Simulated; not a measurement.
Reaction (redistribution): `[CH3][SnH]([AlH2])[SiH3]` + `BN([SiH3])CC` → `[CH3][SnH]([CH3])[SiH3]` + `BN([SiH3])[CH2][AlH2]`

Program: an electronic-structure code. Geometries: PBE0-D4/def2-TZVP. ΔE: electronic, gas phase. CBS: MP2 limit from def2 TZ/QZ plus the TZ coupled-cluster correction, frozen cores. Functionals use def2-TZVPP. Elements past krypton have def2 core potentials. For Sn outer-core shells are correlated without core-valence functions, which leaves a few kJ/mol of doubt a bond. Each species was taken in one conformer, which may not be the lowest. Close contacts that the SMILES don't draw, and that count in the energies: H···Al 1.95 Å in `BN([SiH3])[CH2][AlH2]`.

```tsv
level	ΔE (eV)
ωB97M-V	0.11
PBE	0.18
PBE0	0.21
MP2/def2-TZVPP	0.12
CCSD/def2-TZVPP	0.18
SCS-MP2/def2-QZVPP	0.14
HF/CBS(def2)	0.34
MP2/CBS(def2)	0.11
```

(1) What does CCSD(T)/CBS give? (An estimate is asked.)

Largest T1 diagnostic among the species: 0.013.

Results:

(1) The calculation gave: +0.13 eV. The listed levels differ from it by -0.02, 0.05, 0.08, -0.01, 0.05, 0.01, 0.21, -0.02 eV.

In def2-TZVPP, CCSD(T) changes the Hartree–Fock value by −0.22 eV (the triples alone add −0.04 eV) and MP2 changes it by −0.24 eV. From PBE to PBE0 (25 % exact exchange), in def2-TZVPP and without D4, ΔE moves by +0.04 eV.

CCSD(T)/CBS has its own doubt, a few kJ/mol and more with outer-core shells, so smaller differences from it don't rank the levels.

Wall times of runs on species here (13 to 15 atoms): PBE0-D4/def2-TZVPP single point (4 runs), 1.8 to 7 s each on 2 to 4 threads, plus one NVIDIA H100 GPU for one of the runs; CCSD(T)/def2-TZVPP single point (4 runs), 3.9 s to 24 min each on 2 to 4 threads, plus one NVIDIA H100 GPU for one of the runs. They ran on various AMD EPYC, Arm Neoverse and Intel Xeon processors. The hosts and some GPUs were shared, and the program was a development build.
